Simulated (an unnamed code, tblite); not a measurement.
Removing and adding an electron: C12H16Hf6O32 (started as a model of: Hf6O4(OH)4(O2CH)12). The state is a singlet with charge 0. Geometry: r2SCAN-D4/def2-SVP. The unnamed code, gas phase; energy differences of separate SCF runs; the oxidised species was run as a doublet alone; the reduced species was run as a doublet alone.

Cartesian coordinates in Å:
```
Hf 0.160 -2.487 0.242
Hf -0.160 2.487 -0.242
Hf 2.058 0.269 1.400
Hf -2.058 -0.269 -1.400
Hf -1.416 0.110 2.062
Hf 1.416 -0.110 -2.062
O 0.451 -1.184 2.080
O 1.510 -0.967 -0.175
O -1.377 -1.099 0.376
O -0.271 -1.609 -1.808
O 0.200 1.190 1.338
O 1.862 1.486 -0.508
O -2.041 1.307 0.236
O -0.333 0.876 -1.539
O 1.872 -3.323 1.388
O 3.082 -1.567 2.126
C 2.862 -2.797 1.963
O -1.418 -3.738 -0.701
O -2.832 -2.324 -1.748
C -2.460 -3.462 -1.354
O -0.931 -3.451 1.922
O -1.936 -1.796 3.082
C -1.684 -3.005 2.829
O 1.385 -3.610 -1.235
O 2.186 -2.094 -2.704
C 2.086 -3.254 -2.220
O 1.349 3.743 0.802
O 2.763 2.330 1.848
C 2.318 3.473 1.560
O -1.803 3.318 -1.489
O -3.013 1.562 -2.227
C -2.721 2.786 -2.169
O -1.285 3.623 1.304
O -2.086 2.108 2.772
C -1.881 3.281 2.360
O 0.831 3.438 -1.991
O 1.836 1.783 -3.150
C 1.478 2.978 -2.969
O 1.810 0.527 3.594
O -0.404 0.426 4.016
C 0.800 0.600 4.344
O 4.034 0.235 0.380
O 3.625 -0.006 -1.826
C 4.380 0.076 -0.821
O -4.026 -0.356 -0.368
O -3.617 -0.115 1.838
C -4.364 -0.325 0.845
O -1.818 -0.406 -3.606
O 0.396 -0.305 -4.028
C -0.816 -0.351 -4.368
H 0.629 -1.654 2.905
H -0.378 -2.247 -2.526
H 2.600 2.076 -0.709
H -2.851 1.826 0.329
H 3.620 -3.495 2.381
H -3.117 -4.318 -1.621
H -2.170 -3.760 3.485
H 2.672 -4.052 -2.725
H 2.846 4.338 2.016
H -3.349 3.474 -2.776
H -2.279 4.104 2.992
H 1.777 3.708 -3.752
H 0.993 0.832 5.414
H 5.473 0.012 -1.016
H -5.442 -0.489 1.063
H -1.024 -0.356 -5.460
```

In the def2 sets Hf takes a core potential; there is no spin–orbit coupling. The xTB rows come from tblite. Single mean-field runs in def2-TZVP are fitted with def2-universal-jkfit.

| level | −HOMO (eV) | vertical IE (eV) | −LUMO (eV) | vertical EA (eV) | HOMO–LUMO gap (eV) | IE − EA (eV) | remarks |
| --- | --- | --- | --- | --- | --- | --- | --- |
| GFN1-xTB | 10.74 | 12.49 | 7.51 | 5.86 | 3.23 | 6.63 | – |
| GFN2-xTB | 9.81 | 11.87 | 7.25 | 5.77 | 2.56 | 6.10 | – |
| PBE0-D4/def2-TZVP | 7.92 | 9.01 | 1.34 | 0.38 | 6.58 | 8.63 | HOMO above zero (-1 doublet) |

Estimate the rows for PBE-D4/def2-TZVP, r2SCANh-D4/def2-TZVP.


| level | −HOMO (eV) | vertical IE (eV) | −LUMO (eV) | vertical EA (eV) | HOMO–LUMO gap (eV) | IE − EA (eV) | remarks |
| --- | --- | --- | --- | --- | --- | --- | --- |
| PBE-D4/def2-TZVP | 6.44 | – | 2.39 | 1.04 | 4.04 | – | HOMO above zero (-1 doublet) |
| r2SCANh-D4/def2-TZVP | 7.32 | 8.68 | 1.76 | 0.57 | 5.55 | 8.11 | HOMO above zero (-1 doublet) |

Run but left out: PBE-D4/def2-TZVP (charge +1 doublet: an occupied level 0.00 eV above an empty one).   A HOMO above zero means that the electron is unbound at that level or that self-interaction error raises the level; the energy of removing that electron tells which. Raw xTB energy differences between charge states are shifted by several eV; the methods need an empirical correction for them. Sets without diffuse functions give affinities that are too small.

Wall-clock times with 66 atoms in the input: PBE-D4/def2-TZVP single point in the unnamed code (2 runs), 13 to 19 s each on one NVIDIA H100 GPU, with 11 threads; PBE0-D4/def2-TZVP single point in the unnamed code (3 runs), 17 to 50 s each on one NVIDIA H100 GPU, with 11 threads; r2SCANh-D4/def2-TZVP single point in the unnamed code (3 runs), 23 to 43 s each on one NVIDIA H100 GPU, with 11 threads. They ran on 11 threads of AMD EPYC 7R13, plus one NVIDIA H100 GPU. Each time covers all that its run computed. The hosts were shared with other jobs. The unnamed code was a development build.
